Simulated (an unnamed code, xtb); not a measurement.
Final energies of C3H4Cl, multiplicity 2 in kcal/mol relative to the start "[CH2]C(=C)Cl", each level at its own relaxed geometry (xtb for GFN2-xTB, else the unnamed code in def2-TZVP; the unnamed code runs unrestricted). Saddle points were followed down their imaginary modes. A star marks a level that ends at another structure (bonds, symmetry or shape) than PBE0-D3(BJ). These are local relaxations, not a global search.

Each isomer stands in the conformation that its start led to.

GFN2-xTB has no spin polarisation.

The structure taken as zero, at PBE0-D3(BJ)/def2-TZVP:

```xyz
8

Cl     0.2352     2.0099     0.6624
C      1.1882    -0.3565    -0.1297
C     -1.2415    -0.1032    -0.0378
C      0.0430     0.3656     0.1146
H      1.1050    -1.3806    -0.4709
H      2.1699     0.0714     0.0101
H     -1.3967    -1.1197    -0.3764
H     -2.1007     0.5167     0.1716
```
Charge 0, spin multiplicity 2.

```
start            ends at PBE0-D3(BJ) as  GFN2-xTB  PBE0-D3(BJ)
---------------  ----------------------  --------  -----------
[H]/[C]=C(\C)Cl         same bonds (Cs)     19.4*         24.5
C/C=[C]/Cl              same bonds (Cs)      15.9         20.8
C/[C]=C\Cl              same bonds (Cs)      15.3         19.3
Cl[C]1CC1               same bonds (Cs)      13.8         22.3
[CH2]C(=C)Cl           same bonds (C2v)       0.0          0.0
```

* [H]/[C]=C(\C)Cl, GFN2-xTB: same bonds (Cs); against PBE0-D3(BJ): C–Cl 1.85 against 1.75 Å; Cl–C–C–H torsions 0/59/60/180° against 59/60/180°. The 0° torsion is the vinyl H: at GFN2-xTB it ends cis to Cl, whereas the start was drawn trans.
